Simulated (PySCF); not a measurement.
FNa, triplet, at an unrelaxed geometry whose bond is clearly shorter than the molecule's equilibrium one (a higher spin typed on purpose: for a closed-shell molecule this is an excited state).

The PySCF input:
```python
from pyscf import gto, scf, mcscf
import numpy

mol = gto.M(
    atom='''
Na   -0.447700   -0.406900   -0.634100
F     0.447700    0.406900    0.634100
''',
    basis='cc-pvdz',
    charge=0,
    spin=2,
    verbose=4,
)

mf = scf.ROHF(mol)
mf.kernel()
mc = mcscf.CASSCF(mf, 5, 4)
mc.fix_spin_(ss=2.0)
mc.kernel()
occ = numpy.linalg.eigvalsh(mc.fcisolver.make_rdm1(mc.ci, mc.ncas, mc.nelecas))[::-1]
ss = mc.fcisolver.spin_square(mc.ci, mc.ncas, mc.nelecas)[0]
print('natural occupations', occ.round(4), ' <S^2>', round(ss, 4))
```

### Question
What does this run give for the SCF-reference Mulliken (on the basis functions themselves) charges in atom order, SCF-reference dipole moment, natural occupations of the active orbitals, nuclear repulsion energy, total energy?

### Answer

```
Item                                                                                                     Value
--------------------------------------------------------------------------------  ----------------------------
SCF-reference Mulliken (on the basis functions themselves) charges in atom order            Na1 -0.06, F2 0.06
SCF-reference dipole moment                                                                             3.08 D
natural occupations of the active orbitals                                        1.99, 1.00, 1.00, 0.01, 0.00
nuclear repulsion energy                                                                            29.8883 Eh
total energy                                                                                      -261.1977 Eh
```

The charges and dipole moment belong to the ROHF state, the natural occupations and total energy to the CASSCF state. Neither is shown to be the lowest triplet.
